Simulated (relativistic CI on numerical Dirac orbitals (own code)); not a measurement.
Method of calculation: Dirac-Coulomb-Breit CI, orbitals from a KLI potential per configuration, QED by a radiative potential, unscaled Slater integrals (own radial code, finite nucleus).

The strongest absorption lines from the ground level of an ion, among the configurations computed and to levels below about 3840 eV (vacuum wavelength in Å, gf): 5.5315 (0.12), 7.6471 (0.094), 7.8313 (0.66), 8.2579 (0.71), 9.1888 (0.64), 23.219 (3.1), 29.058 (0.59), 34.620 (0.0031).

Task: Which ion is it?
A. Bh LXIV
B. Cn LXVII
C. Bh LXII
D. Bk LII

Result: C. Bh LXII has 46 electrons and the ground level 4s2.4p6.4d10 1S_0; the strongest line goes to 4s2.4p6.4d9.4f 1P°_1. The pattern of lines fixes the number of electrons, and along that sequence the line energies rise steadily with the charge (about as its square where n changes within one kind of shell, about linearly where n is kept but much faster in heavy ions where fine structure, which grows about as Z⁴, sets the gap, and irregularly where shells cross), which fixes Z. Configurations outside the model, such as inner-shell arrays, can give stronger lines. At this charge energies of transitions that change n are usually good to better than 1 %, and those within a shell (Δn = 0) to a few per cent.

LS names give the leading component of a level, which can be under half, so a name can repeat, a term be missing and a line seem to break the LS rules.

Time and hardware: the calculation behind this took 2.1 s (wall time) on one thread of Arm Neoverse V2. The host was shared, so the time is rough.
